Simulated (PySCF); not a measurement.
Identify the unknown among the candidates.

All candidates are C6H7OP.

| technique | computed result |
| --- | --- |
| Triplet | lowest triplet excitation (Tamm–Dancoff): 2.62 eV [TDA B3LYP/def2-SVPD] |
| 1H NMR | chemical shifts (computed TMS as zero) by class: 9.39 (1 H), 7.61 (1 H), 7.55 (1 H), 6.88 (1 H), 2.55 (3 H) ppm [GIAO PBE0/pcSseg-1] |
| NMR, other nuclei | isotropic shieldings of nuclei other than C and H, by class: 26 (1 O), 85 (1 P) ppm [GIAO PBE0/pcSseg-1] |
| Dipole | 1.47 D [B3LYP/def2-SVPD] |
| 13C NMR | chemical shifts (computed TMS as zero) by class: 201.1 (1 C), 151.5 (1 C), 148.3 (1 C), 134.5 (1 C), 117.8 (1 C), 25.8 (1 C) ppm [GIAO PBE0/pcSseg-1] |
| UV, first state | lowest singlet excitation: 4.21 eV (295 nm, f = 0.114) [TDDFT B3LYP/def2-SVPD] |
| UV, strongest line | among the 8 lowest singlet transitions: S3 at 4.99 eV (248 nm, f = 0.155) [TDDFT B3LYP/def2-SVPD] |
| Rotational structure | rotational constants A, B, C: 5.480, 0.922, 0.810 GHz [GFN2-xTB] |

Gas-phase values; electronic properties from PySCF, density fitting. Levels stand in brackets. Isolated species at its GFN2-xTB geometry (one conformer only). NMR values are class means; diastereotopic atoms form classes of their own.

Question: Which candidate is it?
A. `C/C=P/c1ccoc1`
B. `COc1cccpc1`
C. `C/C=P\c1ccco1`

Answer: A. It is `C/C=P/c1ccoc1`. Numbering: `[CH3:1]/[CH:2]=[P:3]/[c:4]1[cH:5][cH:6][o:7][cH:8]1`. 6 carbons fall into 6 classes; from least to most shielded: carbon bonded to C, P and H [C2] (201.1 ppm), aromatic CH next to a ring oxygen [C8] (151.5 ppm), aromatic CH next to a ring oxygen [C6] (148.3 ppm), substituted aromatic carbon [C4] (134.5 ppm), aromatic CH carbon [C5] (117.8 ppm), methyl carbon [C1] (25.8 ppm). Hydrogen classes from least to most shielded: 1 H on a carbon bonded to C, P and H, C2 (9.39 ppm), 1 H on an aromatic CH next to a ring oxygen, C8 (7.61 ppm), 1 H on an aromatic CH next to a ring oxygen, C6 (7.55 ppm), 1 H on an aromatic CH carbon, C5 (6.88 ppm), 3 H on a methyl carbon, C1 (2.55 ppm). The other shieldings belong to: 26 ppm, furan-type oxygen [O7]; 85 ppm, phosphorus bonded to 2 C [P3]. S1 is mainly HOMO→LUMO (weight 0.79); the largest Löwdin shares of the orbital it empties are 0.21 on the carbon bonded to C, P and H, 0.19 on an aromatic CH next to a ring oxygen, 0.16 on the phosphorus bonded to 2 C and 0.13 on the substituted aromatic carbon, of the orbital it fills 0.37 on the phosphorus bonded to 2 C, 0.33 on the carbon bonded to C, P and H, 0.08 on the substituted aromatic carbon and 0.06 on an aromatic CH next to a ring oxygen. The optimised geometry has point group C1 and is an asymmetric top.

The others, at the same levels:
- `COc1cccpc1` fails: its computed 13C shifts are 168.4 (1 C), 156.8 (1 C), 140.7 (1 C), 136.2 (1 C), 126.8 (1 C), 55.2 (1 C) ppm, 1H shifts are 8.75 (1 H), 8.16 (1 H), 8.05 (1 H), 7.38 (1 H), 4.00 (3 H) ppm and lowest singlet excitation is 4.44 eV (279 nm, f = 0.038) (against 4.21 eV).
- `C/C=P\c1ccco1` fails: its computed 13C shifts are 183.9 (1 C), 168.2 (1 C), 149.8 (1 C), 131.3 (1 C), 117.9 (1 C), 24.6 (1 C) ppm, 1H shifts are 8.01 (1 H), 7.75 (1 H), 7.21 (1 H), 6.74 (1 H), 3.03 (3 H) ppm and strongest line among the 8 lowest singlet transitions is S1 at 4.22 eV (293 nm, f = 0.346) (against S3 at 4.99 eV).

Each candidate is one conformer, not necessarily the lowest. Dipoles, sizes and rotational constants follow the conformer. The torsions of the flexible species, by atom-mapped SMILES:
- `[CH3:1]/[CH:2]=[P:3]/[c:4]1[cH:5][cH:6][o:7][cH:8]1`: C2–P3–C4–C5 32°
- `[CH3:1][O:2][c:3]1[cH:4][cH:5][cH:6][p:7][cH:8]1`: C1–O2–C3–C4 180°
- `[CH3:1]/[CH:2]=[P:3]\[c:4]1[cH:5][cH:6][cH:7][o:8]1`: C2–P3–C4–C5 -175°

Wall time of the runs with 15 atoms in the input: PBE0/pcSseg-1 NMR shielding (3 runs), 17 to 72 s each; TDDFT B3LYP/def2-SVPD (3 runs), 28 to 47 s each. They ran on one thread of Arm Neoverse V1 or Intel Xeon 6975P-C (where recorded). Each time covers all that its run computed. Some hosts were shared, so the times are rough.
